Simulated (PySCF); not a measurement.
Core binding energy against partial charge

Compound: C3H5BF3N.
Bonds: B1–N2, N2–C3 (triple), C3–C4, C4–C5, C5–F6, C5–F7, C5–F8. Hydrogens: H9, H10, H11 on B1; H12, H13 on C4.

Binding energies: PySCF 2.14.0, delta-SCF UKS SCAN, pcX-2 on the ionised atom, pcseg-1 elsewhere, spin-free X2C. Charges: PBE0/pcSseg-1 ground-state density, for the ionised atom.

```csv
atom,environment,C 1s (eV),Mulliken (e),IAO (e),Hirshfeld (e),ESP (e)
C3,triply bonded carbon,293.36,+0.265,+0.194,+0.156,+0.430
C4,chain CH2 carbon,294.04,-0.242,-0.338,-0.054,-0.586
C5,CF3 carbon,299.47,+0.792,+0.829,+0.272,+0.673
```

How well does each charge scheme correlate with the binding energies over these sites?

IAO: r = 0.84, slope 4.8 eV per e; Mulliken: r = 0.82, slope 5.3 eV per e; Hirshfeld: r = 0.70, slope 14.2 eV per e; ESP: r = 0.57, slope 2.8 eV per e. On 3 points no scheme stands out.

The point-charge model writes a binding energy as kq + V + constant, with V the potential of the other atoms' charges at the site. What does it give with the ESP charges?

V = Σ 14.40 eV Å × q/r over all other atoms: -4.22 eV at C3, +11.85 eV at C4, -7.21 eV at C5. Fitting binding energy − V to q gives k = 18.2 eV per e and leaves an rms residual of 1.95 eV, against 2.25 eV for the fit on q alone. The model has no term for differences in relaxation between sites.

Isolated species at its PBE0-D3(BJ)/def2-SVP geometry, gas phase.

Shape of the structure used: `[BH3-:1][N+:2]#[C:3][CH2:4][C:5]([F:6])([F:7])[F:8]`: C3–C4–C5–F6 179°.

Of two timed runs behind this (inputs of 13 atoms), the shorter needed 25 s of wall time and the longer 69 s, on one thread of Arm Neoverse N1. Among them: PBE0/pcSseg-1 NMR shielding, 25 s. The hosts were shared with other jobs.
